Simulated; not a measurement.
Reaction (isomerisation): `C[SiH](O)[SiH2]O` → `OC[SiH2][SiH2]O`

Program: an electronic-structure code. Geometries: PBE0-D4/def2-TZVP. ΔE: electronic, gas phase. CCSD(T)/CBS adds triple-zeta CCSD(T) − MP2 to the extrapolated MP2 energy (def2 sets, frozen cores). DFT in def2-TZVPP. Each species was taken in one conformer, which may not be the lowest.

CCSD(T)/CBS gives +2.13 eV.

Task: Another level gave +2.10 eV. Which?
A. PBE0-D4/def2-TZVPP
B. PBE-D4/def2-TZVPP
C. MP2/def2-TZVPP
D. CCSD/def2-TZVPP

Result: D. CCSD/def2-TZVPP 2.10, PBE-D4 1.98, PBE0-D4 2.04, MP2/def2-TZVPP 2.20 eV.

Largest T1 diagnostic among the species: 0.012.

From PBE to PBE0 (25 % exact exchange), in def2-TZVPP and without D4, ΔE moves by +0.06 eV.

CCSD(T)/CBS has its own doubt, a few kJ/mol and more with outer-core shells, so smaller differences from it don't rank the levels.

Wall times of runs on species here: CCSD(T)/def2-TZVPP single point (2 runs), 4.3 to 4.4 min each. They ran on 4 threads of Arm Neoverse V2. Shared hosts; development build.
